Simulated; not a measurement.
The cerium ion Ce4+, configuration [Kr] 4d10 5s2 5p5.5 6s0.5 (fractional occupations, a model configuration). Calculated with a radial shooting solver on a logarithmic mesh with Libxc functionals: non-relativistic Kohn-Sham, Wu-Cohen GGA, spin-unpolarised, spherical densities, point nucleus; relativity is left out, which matters for an element this heavy.

Normalised radial functions P(r) = r R(r), r in bohr:

r,4s,4p,4d
0.002827,0.1486,0.0075,0.0001
0.0038,0.1882,0.0131,0.0002
0.00511,0.2331,0.0229,0.0004
0.00687,0.2797,0.0393,0.0009
0.009236,0.3204,0.0662,0.0021
0.01242,0.3419,0.1089,0.0049
0.0167,0.3243,0.1733,0.0110
0.02263,0.2400,0.2661,0.0246
0.03042,0.0737,0.3781,0.0517
0.0409,-0.1694,0.4885,0.1037
0.05499,-0.4276,0.5443,0.1953
0.07393,-0.5662,0.4632,0.3386
0.0994,-0.4192,0.1722,0.5245
0.1336,0.0679,-0.3007,0.6947
0.1797,0.6543,-0.7300,0.7245
0.2416,0.8222,-0.7408,0.4650
0.3248,0.2133,-0.1206,-0.1240
0.4366,-0.8309,0.8214,-0.8342
0.5871,-1.4446,1.3900,-1.2730
0.7893,-1.2042,1.2121,-1.1907
1.061,-0.5792,0.6389,-0.7491
1.427,-0.1583,0.2013,-0.3143
1.918,-0.0222,0.0346,-0.0819
2.579,-0.0013,0.0027,-0.0116
3.467,0.0000,0.0001,-0.0007
4.662,0.0000,0.0000,0.0000
6.267,0.0000,0.0000,0.0000
8.426,0.0000,0.0000,0.0000

4s: eigenvalue -305.01 eV, 3 radial nodes at r = 0.0336, 0.129, 0.346 bohr, <r> = 0.665 bohr, 90 % of the charge inside 0.953 bohr. 4p: eigenvalue -252.86 eV, 2 radial nodes at r = 0.112, 0.338 bohr, <r> = 0.684 bohr, 90 % of the charge inside 0.993 bohr. 4d: eigenvalue -161.21 eV, 1 radial node at r = 0.308 bohr, <r> = 0.733 bohr, 90 % of the charge inside 1.10 bohr.

Time and hardware: the calculation behind this took 0.14 s of wall time on one thread (processor not recorded).
